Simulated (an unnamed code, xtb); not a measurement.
System: CH3BO, net charge 0, singlet state. SMILES: [BH3-]C#[O+]

Atoms: B1, H2, H3, H4, C5, O6. Bonds: B1-H2, B1-H3, B1-H4, B1-C5, C5-O6.

Optimised bond lengths (Å) and angles (degrees) at several levels: GFN-FF with xtb; SVWN5/def2-TZVP with the unnamed code; MP2/def2-TZVP with the unnamed code.

```
coordinate  GFN-FF  SVWN5/def2-TZVP  MP2/def2-TZVP
----------  ------  ---------------  -------------
B1-H2        1.178            1.216          1.204
B1-C5        1.486            1.477          1.541
C5-O6        1.138            1.137          1.136
H2-B1-H3     108.7            113.2          114.4
H2-B1-C5     110.3            105.5          104.0
```
